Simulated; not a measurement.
These are the eigenvalues of the occupied orbitals of an atom or ion with whole-number occupations (eV). Method: non-relativistic Kohn-Sham, LDA (Slater exchange, VWN5 correlation), spin-polarised, spherical densities, point nucleus; computed with a radial shooting solver on a logarithmic mesh with Libxc functionals.

| orbital | eigenvalue |
|---|---|
| 1s | -151063.8 |
| 2s | -27275.74 |
| 2p | -26564.59 |
| 3s | -7346.620 |
| 3p | -6982.080 |
| 3d | -6298.242 |
| 4s | -2068.965 |
| 4p | -1888.993 |
| 4d | -1549.806 |
| 4f | -1071.270 |
| 5s | -502.5429 |
| 5p | -423.6895 |
| 5d | -280.0756 |
| 5f | -96.0687 |
| 6s | -78.8934 |
| 6p | -52.7902 |
| 6d | -12.4950 |
| 7s | -5.1338 |

Which element is it, and in what charge state? The configuration may be excited. Open shells, if any, are filled with parallel spins first.

Answer. Z = 112, copernicium, charge 0: Cn in [Rn] 5f14 6d10 7s2. The list shows which subshells hold electrons but not how many an open one holds; the 1s level, -5551.5 hartree, gives Z - s = 105.4 by -(Z - s)^2/2, which with screening narrows Z to a few neighbours, and the depths of the outer levels then fix element, charge and occupations together.

Time and hardware: the calculation behind this took 0.34 s of wall time on one thread (processor not recorded).
